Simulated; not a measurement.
The same group exchange along the group B, Al, Ga, In.

Gas-phase electronic energies from the program, PBE0-D4/def2-TZVP geometries. CBS: MP2 limit from def2 TZ/QZ plus the TZ coupled-cluster correction, frozen cores. This one scheme is used for every species. DFT in def2-TZVPP. Elements past krypton have def2 core potentials. For Ga, In, Se outer-core shells are correlated without core-valence functions, which leaves a few kJ/mol of doubt a bond. Scalar relativity is left out up to krypton. One conformer a species, not always the lowest.

| reaction | MP2/CBS(def2) (kcal/mol) | PBE0-D4 (kcal/mol) | CCSD(T)/CBS(def2) (kcal/mol) |
| --- | --- | --- | --- |
| `B[SeH]` + `CC[SiH3]` → `CC[SiH2][SeH]` + BH₃ | 6.4 | 8.4 | 7.6 |
| `[AlH2][SeH]` + `CC[SiH3]` → `CC[SiH2][SeH]` + `[AlH3]` | 15.1 | 15.4 | 15.5 |
| `[GaH2][SeH]` + `CC[SiH3]` → `CC[SiH2][SeH]` + `[GaH3]` | 12.7 | 12.6 | 13.2 |
| `[SeH][InH2]` + `CC[SiH3]` → `CC[SiH2][SeH]` + `[InH3]` | 14.9 | 13.3 | 14.7 |

Largest T1 diagnostic: 0.014, for `[InH3]`.

Wall times of runs on species here: PBE0-D4/def2-TZVP vibrational analysis (9 runs), 3.5 s to 1.7 min each. They ran on 2 threads (processor not recorded). Development build of the program.
